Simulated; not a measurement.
Species: Nb4+. Configuration: [Kr] 4d1. Method: scalar-relativistic Kohn-Sham, exchange-only LDA, spin-unpolarised, spherical densities, finite nucleus; Fermi nuclear charge, rms radius 4.324 fm; computed with a radial shooting solver on a logarithmic mesh with Libxc functionals.

Normalised radial functions P(r) = r R(r), r in bohr:

r,2p,3d,4d
0.001598,0.0062,0.0000,0.0000
0.002097,0.0102,0.0000,0.0000
0.002731,0.0164,0.0000,0.0000
0.003556,0.0264,0.0001,0.0000
0.004668,0.0431,0.0002,0.0001
0.006078,0.0692,0.0004,0.0001
0.007914,0.1104,0.0007,0.0002
0.01039,0.1772,0.0016,0.0005
0.01353,0.2771,0.0033,0.0011
0.01761,0.4260,0.0069,0.0022
0.02312,0.6481,0.0143,0.0047
0.0301,0.9447,0.0286,0.0093
0.0392,1.3242,0.0558,0.0182
0.05145,1.7786,0.1076,0.0350
0.067,2.2163,0.1954,0.0634
0.08724,2.5402,0.3378,0.1091
0.1145,2.6152,0.5567,0.1783
0.1491,2.3446,0.8375,0.2642
0.1942,1.7707,1.1498,0.3522
0.2548,1.0568,1.4212,0.4085
0.3318,0.4849,1.5311,0.3817
0.4321,0.1575,1.4206,0.2361
0.5672,0.0314,1.0981,-0.0396
0.7385,0.0037,0.6955,-0.3753
0.9616,0.0002,0.3442,-0.6774
1.262,0.0000,0.1211,-0.8401
1.644,0.0000,0.0298,-0.7979
2.14,0.0000,0.0045,-0.5929
2.809,0.0000,0.0003,-0.3249
3.658,0.0000,0.0000,-0.1269
4.763,0.0000,0.0000,-0.0316

2p: eigenvalue -2393.1 eV, 0 radial nodes, <r> = 0.138 bohr, 90 % of the charge inside 0.225 bohr. 3d: eigenvalue -241.44 eV, 0 radial nodes, <r> = 0.433 bohr, 90 % of the charge inside 0.695 bohr. 4d: eigenvalue -42.044 eV, 1 radial node at r = 0.548 bohr, <r> = 1.62 bohr, 90 % of the charge inside 2.46 bohr.

The calculation behind this took 0.07 s of wall time on one thread (processor not recorded).
